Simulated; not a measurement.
Problem. The curium ion Cm50+, configuration [Kr] 4d10. All-electron calculation, scalar-relativistic Kohn-Sham, SCAN, spin-polarised, spherical densities, finite nucleus; meta-GGA in the generalised Kohn-Sham scheme; Fermi nuclear charge, rms radius 5.8153 fm. Program: a radial shooting solver on a logarithmic mesh with Libxc functionals. Some entries of the table are withheld. Estimate them.

| orbital | occ. | eigenvalue (eV) | <r> (bohr) | r(max) (bohr) |
|---|---|---|---|---|
| 1s | 2 | -131261.1 | 0.01280 | 0.007508 |
| 2s | 2 | -26956.50 | 0.05369 | 0.04516 |
| 2p | 6 | -22494.22 | 0.05064 | 0.03908 |
| 3s | 2 | -8691.379 | 0.1377 | 0.1278 |
| 3p | 6 | -7453.036 | 0.1424 | 0.1314 |
| 3d | 10 | -6460.035 | (1) | 0.1078 |
| 4s | 2 | (2) | 0.2821 | (3) |
| 4p | 6 | -3370.154 | 0.2988 | 0.2923 |
| 4d | 10 | -2975.762 | 0.2992 | (4) |

Solution. 
(1) 3d <r> (bohr): 0.1297
(2) 4s eigenvalue (eV): -3810.898
(3) 4s r(max) (bohr): 0.2755
(4) 4d r(max) (bohr): 0.2890

Timing: the calculation behind this needed 0.19 s of wall time on one thread (processor not recorded).
